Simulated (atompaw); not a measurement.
## Varying the PAW (atompaw) potential for americium

Base potential:

- Element: americium
- Generator: atompaw 4.2.0.5
- Type: PAW
- Functional: LDA (PW92)
- Relativity: scalar-relativistic
- Frozen core: [Xe] 4f14 5d10
- Valence charge: 17
- Reference configuration: 5f7 6s2 6p6 6d0 7s0 7p0 (charge +2)
- Partial waves: 6s (bound): rc 2.45 bohr; 7s (bound, empty): rc 2.45 bohr; 6p (bound): rc 1.85 bohr; 7p (bound, empty): rc 2.45 bohr; 6d (bound, empty): rc 2.45 bohr; 6d channel at 2.25 Ry: rc 2.30 bohr; 5f (bound): rc 2.45 bohr; 5f channel at 0.7 Ry: rc 2.45 bohr
- Local potential: ultrasoft scheme with l = 4 at 1 Ry, radius 2.10 bohr
- Core correction: smooth core density matched at 1.80 bohr
- Augmentation charge: besselshape compensation charge, radius 2.10 bohr; PAW radius 2.45 bohr; waves and projectors: custom polynom2 7 10 vanderbiltortho

All-electron outer shells of the reference configuration (LDA (PW92), scalar-relativistic, ld1.x):

```
shell  level (eV)  outermost node (bohr)  outermost maximum (bohr)
   5p     -246.31                   0.39                      0.67
   5d     -124.79                   0.41                      0.75
   6s      -64.83                   0.73                      1.26
   6p      -36.73                   0.83                      1.52
   5f      -16.30                   0.41                      0.96
   7s      -14.93                   1.64                      3.07
   6d      -13.37                   1.00                      2.24
   7p       -9.67                   2.07                      3.99
```

Cutoffs, loose and tight: the cutoffs (Ry, on a coarse ladder) from which the occupation-weighted sum of valence levels, in a spherical-Bessel basis at the reference potential, stays within 10 and 1 mRy of its value at 400 Ry. They see the waves, projectors and local potential, not the compensation charge or the core. A dash means not determined.

A true bound ghost makes a file unfit for plane-wave use even where its test errors are small: the radial tests pick states by their node count and pass the ghost by.

```csv
change,outcome,"cutoff, loose","cutoff, tight",bound ghosts
base,generated,40 Ry,90 Ry,d
"local potential ultrasoft scheme with l = 4 at 1 Ry, radius 1.42 bohr",generated,40 Ry,90 Ry,"s, d, p"
"local potential ultrasoft scheme with l = 4 at 1 Ry, radius 1.62 bohr",generated,40 Ry,90 Ry,"s, d, p"
"local potential ultrasoft scheme with l = 4 at 1 Ry, radius 2.04 bohr",generated,40 Ry,90 Ry,d
"local potential ultrasoft scheme with l = 4 at 1 Ry, radius 2.22 bohr",generated,40 Ry,90 Ry,d
"local potential ultrasoft scheme with l = 4 at 1 Ry, radius 2.40 bohr",generated,40 Ry,90 Ry,d
```

What comes out with this change to the base: local potential ultrasoft scheme with l = 4 at 1 Ry, radius 1.02 bohr?

outcome: failed: atompaw: The overlap operator has at least one negative eigenvalue!. Cause: the overlap operator built from these waves and projectors is not positive definite.

What comes out with this change to the base: local potential ultrasoft scheme with l = 4 at 1 Ry, radius 1.76 bohr?

outcome: generated; cutoff, loose: 40 Ry; cutoff, tight: 90 Ry; bound ghosts: d, s.

What comes out with this change to the base: local potential ultrasoft scheme with l = 4 at 1 Ry, radius 1.24 bohr?

outcome: generated; cutoff, loose: 40 Ry; cutoff, tight: 90 Ry; bound ghosts: s, p, d.

Reading the sweep of the r_vloc (base included, trends over the rows without a ghost): Bound ghosts are found at 1.24, 1.42, 1.62, 1.76, 2.04, 2.1, 2.22, 2.4 bohr. Every judged row has one, so this setting neither creates nor removes them. The generation fails at 1.02 bohr.

Timing: 7 timed runs behind this (1 unconverged or failed) lasted 11 to 12 s of wall time each (median 12 s), on one thread (processor not recorded).
